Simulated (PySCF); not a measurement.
# C₆ coefficients of unlike pairs at M06-L

Calculated with PySCF 2.14 from the dipole response of each species, C₆(A,B) = (3/π) ∫ α_A(iu) α_B(iu) du, in atomic units, from isotropic polarisabilities. For ions this is the dispersion term alone; charge-induced terms of lower order in 1/R come first.

```
species           configuration                                                                                   basis      relativity  α (bohr³)  C₆ (like pair)
   Br²⁺  [Ar] 3d10 4s2 4p3 (4S)                                               aug-cc-pwCVDZ-PP with ECP10MDF (6s5p4d1f)  core potential      8.157           39.78
     Be           [He] 2s2 (1S)         aug-cc-pCVTZ-DK with one added diffuse shell each of s, p, d, f type (8s7p5d3f)   spin-free X2C      45.54           287.3
     Rn               [Rn] (1S)  aug-cc-pVTZ-PP with one added diffuse shell each of d, f type with ECP60MDF (6s5p5d3f)  core potential      36.41           456.1
```

Question: Estimate C₆ for Rn with Br²⁺.

Answer: The integral gives 131.1. The combination rule 2 C_A C_B / (C_A α_B/α_A + C_B α_A/α_B) gives 129.7 and the geometric mean 134.7.

No spin-orbit coupling is included.

The other pairs:

| pair | C₆ |
| --- | --- |
| Be, Br²⁺ | 84.39 |
| Rn, Be | 326.3 |
